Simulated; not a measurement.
# A relaxation, step by step

C2H10AlNO, closed shell, PBE0-D4/def2-TZVP. Settings:

```yaml
hamiltonian: {xc: pbe0, dispersion: d4}
relax: {f_tol: 0.005, max_steps: 200}
```

Start, a step off a saddle point along its unstable mode:

Al1  (-0.544, 0.280, -0.154)
C2  (1.354, 0.025, 1.105)
C3  (-0.012, -0.189, -1.978)
O4  (-1.158, 1.819, 0.284)
H5  (0.390, -0.471, 1.213)
N6  (-1.192, -1.000, 0.986)
H7  (1.549, 0.275, 2.135)
H8  (1.576, 0.974, 0.549)
H9  (2.088, -0.700, 0.732)
H10  (0.458, -1.176, -2.033)
H11  (0.662, 0.521, -2.462)
H12  (-0.919, -0.236, -2.593)
H13  (-1.137, 2.597, -0.265)
H14  (-1.821, -0.745, 1.731)
H15  (-1.293, -1.972, 0.752)
(Å)

```csv
step,energy less the last (meV),largest force component (eV/Å)
1,890.9,2.766
2,496.9,0.933
3,226.8,0.874
4,86.8,0.300
5,39.3,0.406
6,27.5,0.804
7,20.3,0.355
8 (rejected trial),21.5,0.283
9,18.2,0.716
10,7.8,0.044
11,7.0,0.021
12 (rejected trial),11.6,0.271
13,6.2,0.030
14,4.7,0.083
15 (rejected trial),5.3,0.207
16,4.3,0.099
17,2.8,0.039
18,2.1,0.118
19,1.2,0.049
20,0.6,0.015
21,0.3,0.046
22,0.1,0.036
23,0.0,0.015
24,0.0,0.009
25,0.0,0.004
```

Step 11, positions (Å) and forces (eV/Å):

| atom | x | y | z | Fx | Fy | Fz |
| --- | --- | --- | --- | --- | --- | --- |
| Al1 | -1.096 | 0.195 | -0.294 | 0.000 | 0.019 | 0.018 |
| C2 | 1.883 | 0.145 | 1.233 | 0.018 | -0.007 | 0.003 |
| C3 | -0.135 | -0.258 | -1.924 | 0.009 | 0.004 | -0.009 |
| O4 | -1.379 | 1.795 | 0.221 | -0.007 | -0.017 | -0.007 |
| H5 | 1.028 | -0.491 | 1.470 | -0.010 | 0.006 | -0.002 |
| N6 | -1.808 | -1.052 | 0.735 | 0.006 | 0.013 | 0.000 |
| H7 | 2.381 | 0.422 | 2.162 | 0.004 | 0.002 | 0.008 |
| H8 | 1.556 | 1.054 | 0.728 | -0.021 | 0.002 | 0.004 |
| H9 | 2.577 | -0.399 | 0.594 | -0.001 | -0.003 | -0.012 |
| H10 | 0.316 | -1.251 | -1.852 | 0.002 | -0.005 | -0.013 |
| H11 | 0.665 | 0.455 | -2.143 | -0.002 | -0.004 | 0.007 |
| H12 | -0.802 | -0.267 | -2.792 | -0.001 | -0.006 | 0.003 |
| H13 | -1.088 | 2.563 | -0.264 | 0.004 | -0.002 | 0.000 |
| H14 | -2.352 | -0.869 | 1.562 | 0.001 | 0.000 | -0.001 |
| H15 | -1.747 | -2.042 | 0.565 | -0.003 | -0.002 | 0.001 |

Last step (25):

```tsv
atom	x (Å)	y (Å)	z (Å)
Al1	-1.0650	0.1791	-0.3062
C2	1.8343	0.1853	1.2531
C3	-0.1045	-0.3145	-1.9259
O4	-1.3198	1.7933	0.1771
H5	1.1252	-0.6068	1.4995
N6	-1.8152	-1.0329	0.7372
H7	2.5841	0.2471	2.0416
H8	1.3114	1.1406	1.1868
H9	2.3235	-0.0379	0.3052
H10	0.2754	-1.3386	-1.8729
H11	0.7466	0.3461	-2.1127
H12	-0.7545	-0.2562	-2.8048
H13	-0.9997	2.5435	-0.3185
H14	-2.3587	-0.8217	1.5578
H15	-1.7831	-2.0264	0.5827
```

The run took 51 s on 8 CPU threads of an Arm Neoverse V2 (shared host), with 0.65 GiB of host memory at its peak.
